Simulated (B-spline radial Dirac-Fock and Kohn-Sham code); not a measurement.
Atomic SCF run for Cf

ΔSCF core binding energies without Breit or QED terms, calculated with a radial atomic solver. Keys: rel is the Hamiltonian (dirac, or spin-free x2c and nr, where L3 and M5 stand for the whole 2p and 3d shells), method is hf or an exchange,correlation pair (spin-unpolarised, also for the hole states), nuc the nuclear model, radius_factor scales its radius, rmax is the box in bohr, h the logarithmic mesh step, order the B-spline order, points the quadrature points per cell, c_factor scales the speed of light, and damp, ndamp, maxit and tol steer the iteration. The run stops when the commutator error falls below 10·tol·max(1, Z/10), or the numerical noise floor, and the energy has settled to about 1e-8 Ha; the virial ratio is −V/T.

Input (task.json):

```json
{"items": [{"Z": 98, "q": 0, "cfg": [[1, 0, 2], [2, 0, 2], [2, 1, 6], [3, 0, 2], [3, 1, 6], [3, 2, 10], [4, 0, 2], [4, 1, 6], [4, 2, 10], [4, 3, 14], [5, 0, 2], [5, 1, 6], [5, 2, 10], [5, 3, 10], [6, 0, 2], [6, 1, 6], [7, 0, 2]], "A": 251, "rrms": 5.8435, "do": "settings", "holes": ["K", "L3", "M5"],
  "settings": [{"rel": "dirac", "method": "hf", "nuc": "fermi", "radius_factor": 1.0, "rmax": 60.0, "h": 0.3, "order": 8, "points": 10, "c_factor": 1.0, "maxit": 60, "damp": 0.5, "ndamp": 3, "tol": 1e-08}]}]}
```

Command: `python xray2_run.py task.json out`

Ground-state iterations:

```
iter   energy (Ha)        error
   1   -33056.86988624  4.70e+00
   2   -33059.13357925  2.58e-01
   3   -33059.35978961  9.61e-02
   4   -33059.37508214  4.08e-02
   5   -33059.37696638  8.01e-03
   6   -33059.37720053  2.13e-03
   7   -33059.37722868  6.69e-04
   8   -33059.37723920  1.01e-04
   9   -33059.37724019  3.01e-05
  10   -33059.37724025  1.01e-05
  11   -33059.37724026  4.00e-07
```

The ground state converged in 11 iterations, with total energy -33059.37724 Ha, virial ratio 1.78841 and highest orbital energy -5.41 eV. ΔSCF binding energies: K (1s) 135861.2 eV, L3 (2p3/2) 19982.0 eV, M5 (3d5/2) 4260.7 eV.
